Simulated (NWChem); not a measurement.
```json
[
 {"": "A", "SMILES": "C(#N)C[SiH2]F", "formula": "C2H4FNSi", "geometry optimised at": "PBE0/def2-SVP"},
 {"": "B", "SMILES": "O[SiH2]O[SiH2]F", "formula": "Si2H5O2F", "geometry optimised at": "PBE0/def2-SVP"},
 {"": "C", "SMILES": "[HfH2]([I])[I]", "formula": "HfH2I2", "geometry optimised at": "PBE0/def2-SVP"},
 {"": "D", "SMILES": "[NH]=[Nb]([OH])([F])[F]", "formula": "NbNH2OF2", "geometry optimised at": "PBE-D3(BJ)/def2-SVP"}
]
```

### Question
Rank by dipole moment, lowest first, as NWChem gives it at MN15/def2-SVP; def2 core potentials past Kr. Flexible species stand in one conformer each, which need not be the lowest.

### Answer
C (0.36 D), B (1.01 D), D (2.87 D), A (4.06 D)
